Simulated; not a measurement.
The numbers below are computed, except where a source is named.
The mean radii <r> (bohr) of the occupied orbitals of an atom or ion are listed with their occupations. Code: a radial shooting solver on a logarithmic mesh with Libxc functionals. Model: scalar-relativistic Kohn-Sham, PBE, spin-polarised, spherical densities, point nucleus.

orbital  occ.      <r>
1s          2  0.01236
2s          2  0.05189
2p          6  0.04936
3s          2   0.1341
3p          6   0.1401
3d         10   0.1278
4s          2   0.2886
4p          6   0.3140
4d         10   0.3247
4f         14   0.3156
5s          2   0.5888
5p          6   0.6671
5d         10   0.7734
6s          2    1.301
6p          6    1.645
5f         10    1.181

Name the element and its charge.

Answer. Z = 98, californium, charge +2: Cf2+ in [Rn] 5f(up 5, down 5). The 1s radius gives Z: for a bare nucleus <r> = (2 gamma + 1)/(2Z) with gamma = sqrt(1 - (Z/c)^2), 0.01223 bohr for Z = 98, and screening makes it slightly larger (0.01236 here). The occupations add up to 96, and the charge is Z minus that.

Cost: the run behind this took 0.4 s of wall time on one thread (processor not recorded).
